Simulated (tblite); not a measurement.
Compound: 3-acetyl-1-propanol, C5H10O2.
SMILES with atom numbers: `[CH3:1][C:2](=[O:3])[CH2:4][CH2:5][CH2:6][OH:7]` (hydrogens: H8, H9, H10 on C1; H11, H12 on C4; H13, H14 on C5; H15, H16 on C6; H17 on O7)

Computed with GFN2-xTB (tblite), gas phase: Langevin dynamics at 400 K from the optimised GFN2-xTB geometry, time step 0.5 fs, friction 0.01 fs⁻¹, 2000 steps. The instantaneous temperature is 2·E(kin)/(3Nk) with all 3N coordinates.

```csv
t (fs),T (K),E(pot) above start (eV),C1–C2 (Å),C2=O3 (Å),C2–C4 (Å),C4–C5 (Å),C5–C6 (Å),C1–H8 (Å),C1–C2–C4–C5 (°)
0,345,0.000,1.503,1.207,1.519,1.530,1.531,1.087,-137
25,231,0.664,1.485,1.236,1.529,1.590,1.565,1.093,-134
50,316,0.566,1.507,1.208,1.547,1.522,1.512,1.080,-138
75,392,0.438,1.523,1.176,1.590,1.538,1.495,1.074,-138
100,361,0.619,1.499,1.221,1.477,1.517,1.528,1.132,-137
125,383,0.745,1.556,1.219,1.536,1.532,1.534,1.143,-136
150,418,0.565,1.526,1.209,1.504,1.539,1.486,1.094,-139
175,252,0.664,1.479,1.211,1.548,1.500,1.544,1.090,-147
200,316,0.637,1.490,1.214,1.526,1.539,1.516,1.081,-153
225,379,0.588,1.529,1.203,1.586,1.600,1.516,1.104,-152
250,366,0.574,1.489,1.185,1.494,1.510,1.520,1.065,-156
275,383,0.460,1.490,1.214,1.516,1.479,1.513,1.108,-159
300,398,0.884,1.553,1.198,1.572,1.522,1.591,1.125,-162
325,404,0.771,1.478,1.180,1.517,1.512,1.587,1.076,-171
350,368,0.929,1.495,1.255,1.612,1.528,1.515,1.078,-171
375,479,0.706,1.445,1.182,1.522,1.553,1.491,1.107,-175
400,456,0.589,1.521,1.188,1.447,1.550,1.514,1.110,177
425,393,0.761,1.588,1.215,1.566,1.522,1.534,1.081,178
450,420,0.761,1.507,1.213,1.455,1.510,1.642,1.065,179
475,454,0.764,1.524,1.187,1.582,1.561,1.588,1.084,-170
500,487,1.038,1.514,1.210,1.510,1.554,1.458,1.110,-164
525,493,1.095,1.430,1.226,1.520,1.588,1.586,1.085,-156
550,494,1.015,1.517,1.181,1.580,1.557,1.563,1.065,-146
575,396,0.988,1.592,1.213,1.456,1.514,1.504,1.050,-129
600,381,0.902,1.571,1.191,1.503,1.575,1.584,1.168,-126
625,423,0.857,1.492,1.238,1.466,1.540,1.555,1.132,-126
650,461,0.906,1.526,1.228,1.541,1.548,1.465,1.032,-116
675,397,0.938,1.486,1.183,1.538,1.617,1.521,1.046,-118
700,452,0.676,1.507,1.221,1.524,1.550,1.506,1.153,-135
725,321,0.828,1.496,1.216,1.459,1.500,1.574,1.112,-133
750,389,0.782,1.522,1.196,1.547,1.559,1.626,1.067,-124
775,287,0.982,1.509,1.214,1.491,1.533,1.514,1.086,-116
800,442,0.787,1.570,1.214,1.487,1.572,1.539,1.126,-116
825,454,0.915,1.561,1.211,1.446,1.509,1.494,1.094,-124
850,419,1.105,1.526,1.226,1.486,1.622,1.506,1.049,-123
875,433,0.776,1.546,1.204,1.501,1.590,1.562,1.107,-117
900,354,1.186,1.497,1.206,1.505,1.536,1.552,1.154,-116
925,368,0.901,1.521,1.241,1.521,1.540,1.544,1.063,-127
950,357,1.027,1.534,1.232,1.467,1.569,1.509,1.050,-132
975,528,0.824,1.610,1.161,1.530,1.588,1.496,1.141,-137
1000,489,1.069,1.551,1.238,1.415,1.564,1.490,1.188,-132
```

Problem. From 500 fs on, how do temperature and potential energy compare with equipartition?

Solution. The mean temperature of these 21 frames is 420 K against the target 400 K, and the mean potential energy 0.93 eV against 45 × kT/2 = 0.78 eV for 45 classical harmonic modes. For 17 atoms in a canonical ensemble the temperature itself scatters by T·√(2/(3N)) = 79 K; here its standard deviation is 61 K. The whole run lasts only 10 friction times of 100 fs, so these averages carry a wide statistical error.

Problem. What are the kinetic and total energies of the listed frame with the highest potential energy?

Solution. The one at 900 fs, 1.186 eV above the start. Its kinetic energy is 3NkT/2 = 0.777 eV at 354 K, so the sum is 1.96 eV; over the listed frames the sum runs from 0.76 to 2.18 eV, since the thermostat adds and removes energy.

Problem. How much do the listed bonds fluctuate from 500 fs on?

Solution. 
| bond | at the start (Å) | mean (Å) | standard deviation (Å) |
| --- | --- | --- | --- |
| C1–C2 | 1.503 | 1.528 | 0.039 |
| C2=O3 | 1.207 | 1.212 | 0.020 |
| C2–C4 | 1.519 | 1.500 | 0.038 |
| C4–C5 | 1.530 | 1.558 | 0.031 |
| C5–C6 | 1.531 | 1.531 | 0.042 |
| C1–H8 | 1.087 | 1.099 | 0.044 |

The motion is classical and holds no zero-point motion.

The cost below is that of the whole dynamics run. The run took 11 s of wall time on one thread, Arm Neoverse V1 (aarch64), shared host with 32 logical CPUs at a one-minute load of 19, and the process peaked at 0.18 GiB of memory.
